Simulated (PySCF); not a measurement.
## Fm⁸⁰⁺: ionisation energy

Fm⁸⁰⁺ [Ar] 3d2 [3d3/2^2, M_J = 2] → Fm⁸¹⁺ [Ar] 3d1 [3d3/2^1, M_J = 3/2], as a difference of total energies. All numbers are calculated (PySCF 2.14, the two-component X2C-1e Hamiltonian, in an even-tempered Gaussian basis (14 s from 33 bohr⁻², ratio 2.8; 13 p from 43 bohr⁻², ratio 2.8; 8 d from 43 bohr⁻², ratio 2.8; 3 f from 130 bohr⁻², ratio 3)). Correlated levels: [Ne] frozen; the 68 highest virtual spinors dropped. "Screened" scales the spin-orbit matrix elements by Boettger's factors to mimic the two-electron term; Breit and QED terms are absent.

| method | ionisation energy (eV) |
| --- | --- |
| GHF (spin-free) | 10912.0 |
| GMP2 (spin-free) | 10911.6 |
| GHF (screened spin-orbit) | 11089.4 |
| GMP2 (screened spin-orbit) | 11089.3 |

Breit and QED terms and the two-electron picture change are absent.

The spin-free rows relax to the high-spin LS determinant and lack the spin-orbit shift.

The labels give the starting determinants; with spin-orbit coupling the two ends relaxed to ⟨J²⟩ = 6.00, ⟨L²⟩ = 10.17, ⟨S²⟩ = 1.70 and ⟨J²⟩ = 3.75, ⟨L²⟩ = 6.24, ⟨S²⟩ = 0.99.

For comparison: 11080 ± 150 eV (theoretical estimate listed by NIST; NIST Atomic Spectra Database, ionization energies).
